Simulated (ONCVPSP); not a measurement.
# Scattering properties, ONCV potential for V (Z = 23)

| Property | Result |
| --- | --- |
| Element | V (Z = 23) |
| Generator | ONCVPSP 4.0.1 |
| Type | optimised norm-conserving Vanderbilt (ONCV) |
| Functional | LDA (Perdew-Wang 92) |
| Relativity | scalar-relativistic |
| Frozen core | [Ar] |
| Valence charge | 5 |
| Reference configuration | 3d3 4s1 4p1 |
| Partial waves | 4s: rc 2.25 bohr, ncon 4, nbas 8, qcut 2.5 1/bohr, 3 projectors, debl 3.4 Ha; 4p: rc 3.35 bohr, ncon 3, nbas 7, qcut 2 1/bohr, 1 projector; 3d: rc 1.90 bohr, ncon 4, nbas 9, qcut 8.4 1/bohr, 2 projectors, debl 3.4 Ha |
| Local potential | polynomial inside 1.55 bohr (lpopt 5, dvloc0 0 Ha) |
| Core correction | Teter function fitted to the true core (icmod 2), fcfact 0.45 |

The phase is arctan(r·R′/R) of the radial function R(r), unwrapped; energies in Ha, scanned from -2 to 5 Ha. A pole is an energy at which the radial function vanishes at the test radius. The pseudo phase is shifted by a multiple of π to meet the all-electron one at the reference energy, and phase errors are pseudo minus all-electron; the curves can meet again beyond the range given. Levels narrower than the energy grid can be missing from the lists of poles. Where the grid stepped over a known ghost or core level, its pole and its step of π were put in at the level’s energy.

For each channel, where are the poles, and over which energies does the pseudopotential scatter like the atom?

```csv
channel,radius (bohr),reference energy (Ha),"poles, all-electron","poles, pseudo",unbroken range about the reference energy with phases within 0.05 rad,phase error 1 Ha above the reference energy (rad)
s,2.29,-0.21,1.75,1.73,below 4.1,-0.003
p,3.39,-0.08,"-1.67, 0.52, 2.83","0.34, 0.84, 3.20",-1.6 to 0.3,-2.986
d,1.93,-0.25,"0.13, 4.52","0.13, 4.55",the whole range,+0.005
```

Phases in the d channel:

```json
{"E (Ha)": "-1.98", "all-electron": "1.203", "pseudo": "1.204"}
{"E (Ha)": "-1.62", "all-electron": "1.137", "pseudo": "1.138"}
{"E (Ha)": "-1.26", "all-electron": "1.022", "pseudo": "1.023"}
{"E (Ha)": "-0.90", "all-electron": "0.754", "pseudo": "0.757"}
{"E (Ha)": "-0.54", "all-electron": "-0.171", "pseudo": "-0.168"}
{"E (Ha)": "-0.18", "all-electron": "-1.259", "pseudo": "-1.259"}
{"E (Ha)": "0.18", "all-electron": "-1.607", "pseudo": "-1.606"}
{"E (Ha)": "0.54", "all-electron": "-1.804", "pseudo": "-1.801"}
{"E (Ha)": "0.90", "all-electron": "-2.019", "pseudo": "-2.012"}
{"E (Ha)": "1.26", "all-electron": "-2.401", "pseudo": "-2.386"}
{"E (Ha)": "1.62", "all-electron": "-3.204", "pseudo": "-3.181"}
{"E (Ha)": "1.98", "all-electron": "-3.950", "pseudo": "-3.941"}
{"E (Ha)": "2.34", "all-electron": "-4.279", "pseudo": "-4.277"}
{"E (Ha)": "2.70", "all-electron": "-4.436", "pseudo": "-4.436"}
{"E (Ha)": "3.06", "all-electron": "-4.529", "pseudo": "-4.529"}
{"E (Ha)": "3.42", "all-electron": "-4.591", "pseudo": "-4.591"}
{"E (Ha)": "3.78", "all-electron": "-4.638", "pseudo": "-4.638"}
{"E (Ha)": "4.14", "all-electron": "-4.677", "pseudo": "-4.675"}
{"E (Ha)": "4.50", "all-electron": "-4.710", "pseudo": "-4.708"}
{"E (Ha)": "4.86", "all-electron": "-4.743", "pseudo": "-4.738"}
```

Cost: the ONCVPSP run behind this needed 5.8 s (wall time) on one thread (processor not recorded).
